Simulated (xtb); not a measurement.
NO, charge +1, singlet, geometry from GFN2-xTB (a state made from the parent by changing its charge); GFN1-xTB run with xtb 6.7.1.

Input for xtb:
```
$ xtb mol.xyz --gfn 1 --chrg 1 --acc 0.0001 --json

# file mol.xyz
2

N     -0.00000000    -0.00000000    -0.56106207
O      0.00000000     0.00000000     0.49092931
```

Output, abridged:

```
   ID    Z sym.   atoms
    1    7 N      1
    2    8 O      2

           -------------------------------------------------
          |                Calculation Setup                |
           -------------------------------------------------

           -------------------------------------------------
          |                 G F N 1 - x T B                 |
           -------------------------------------------------

          ...................................................
          :                      SETUP                      :
          :.................................................:
          :  # basis functions                   8          :
          :  # atomic orbitals                   8          :
          :  # shells                            4          :
          :  # electrons                        10          :
          :  # halogen bonds                     0          :
          :  max. iterations                   250          :
          :  Hamiltonian                  GFN1-xTB          :
          :  restarted?                      false          :
          :  GBSA solvation                  false          :
          :  PC potential                    false          :
          :  electronic temp.          300.0000000     K    :
          :  accuracy                    0.0001000          :
          :  -> integral cutoff          0.6500000E+02      :
          :  -> integral neglect         0.1000000E-11      :
          :  -> SCF convergence          0.1000000E-09 Eh   :
          :  -> wf. convergence          0.2000000E-08 e    :
          :  Broyden damping             0.4000000          :
          :  net charge                          1          :
          :  unpaired electrons                  0          :
          ...................................................

 iter      E             dE          RMSdq      gap      omega  full diag
   1     -7.1244044 -0.712440E+01  0.933E+00    6.75       0.0  T
   2     -7.2326948 -0.108290E+00  0.237E+00    6.91       1.0  T
   3     -7.2381896 -0.549485E-02  0.101E+00    6.90       1.0  T
   4     -7.2381050  0.845905E-04  0.354E-01    6.90       1.0  T
   5     -7.2382921 -0.187085E-03  0.674E-03    6.90      10.5  T
   6     -7.2382922 -0.654202E-07  0.646E-04    6.90     109.5  T
   7     -7.2382922 -0.507813E-09  0.857E-06    6.90    8254.3  T
   8     -7.2382922 -0.102141E-12  0.423E-10    6.90  100000.0  T
[...]
         :: total energy              -7.160752116819 Eh    ::
[...]
         :: add. restraining           0.000000000000 Eh    ::
         :: total charge               1.000000000000 e     ::
         :::::::::::::::::::::::::::::::::::::::::::::::::::::

           -------------------------------------------------
          |                Property Printout                |
           -------------------------------------------------

    * Orbital Energies and Occupations

         #    Occupation            Energy/Eh            Energy/eV
      -------------------------------------------------------------
         1        2.0000           -1.3734454             -37.3734
         2        2.0000           -1.2007441             -32.6739
         3        2.0000           -1.1403356             -31.0301
         4        2.0000           -1.1403356             -31.0301
         5        2.0000           -1.0283944             -27.9840 (HOMO)
         6                         -0.7748970             -21.0860 (LUMO)
         7                         -0.7748970             -21.0860
         8                          0.7248426              19.7240
      -------------------------------------------------------------
                  HL-Gap            0.2534974 Eh            6.8980 eV
             Fermi-level           -0.9016457 Eh          -24.5350 eV

  Mulliken/CM5 charges         n(s)   n(p)   n(d)
     1N     0.82385  0.75153   1.612  2.564  0.000
     2O     0.17615  0.24847   1.681  4.143  0.000

Wiberg/Mayer (AO) data.
largest (>0.10) Wiberg bond orders for each atom

 ---------------------------------------------------------------------------
     #   Z sym  total        # sym  WBO       # sym  WBO       # sym  WBO
 ---------------------------------------------------------------------------
     1   7 N    2.738 --     2 O    2.738
     2   8 O    2.738 --     1 N    2.738
 ---------------------------------------------------------------------------

Topologies differ in total number of bonds
Writing topology from bond orders to xtbtopo.mol

 dipole moment from electron density (au)
     X       Y       Z
  -0.0000   0.0000  -0.5206  total (Debye):    1.323

           -------------------------------------------------
          | TOTAL ENERGY               -7.160752116819 Eh   |
          | GRADIENT NORM               0.026700087327 Eh/α |
          | HOMO-LUMO GAP               6.898016049165 eV   |
           -------------------------------------------------

normal termination of xtb
```
